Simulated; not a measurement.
# Two structures, one formula

Two relaxed structures of CH2OSSi, closed shell (PBE0-D4/def2-TZVP; forces vanish, vibrations not checked).

A:

O1  (-1.769, -2.494, 0.015)
C2  (-0.114, -0.499, 0.149)
Si3  (0.564, 1.014, -0.101)
S4  (-0.511, -1.966, 0.550)
H5  (1.482, 1.286, -1.224)
H6  (0.260, 2.163, 0.774)
(Å)

B:

```
6
angstrom
O -0.6437 -2.0924 0.5256
C -0.4466 -0.9877 0.1608
Si 0.4336 0.6206 -0.0075
S -1.4190 0.1521 -0.9343
H 1.6406 0.7206 -0.8582
H 0.4351 1.5868 1.1137
```

Program: an electronic-structure code. Basis: def2-TZVPP. Cores are frozen in the correlated methods. B3LYP uses VWN-RPA correlation.

(1) Which structure is lower at CCSD(T), and by how much? (An estimate is asked for; the value comes from the calculation.)

T1 diagnostic: at most 0.023. The restricted Hartree–Fock reference is unstable towards an unrestricted one at one or more of these structures.

Results:

(1) The calculation gives: B, by 250.6 kJ/mol (electronic energy, against the other). By their contacts, A is CH₂OSSi ([O][S][C][SiH2]) and B is CH₂OSSi ([O][C]1[SiH2][S]1).

All methods give the same order:

```csv
method,E(B) − E(A) (kJ/mol)
PBE-D4,-243.0
r2SCAN-D4,-247.6
PBE0-D4,-260.7
B3LYP-D4,-242.5
wB97M-V,-258.4
HF,-289.1
MP2,-246.4
CCSD,-259.5
CCSD(T),-250.6
```

Labels in which every atom is bracketed show which atoms are joined, not bond orders.

For scale, one of the runs: CCSD(T)/def2-TZVPP, 174 basis functions, launched by `dft run in.yaml --threads 2 --pin off --events-out ev --progress --plain --max-ram 4352MiB`. Hardware: 2 CPU threads of an AMD EPYC 7R43, shared host. Wall time 32 s; peak host memory 1.5 GiB.
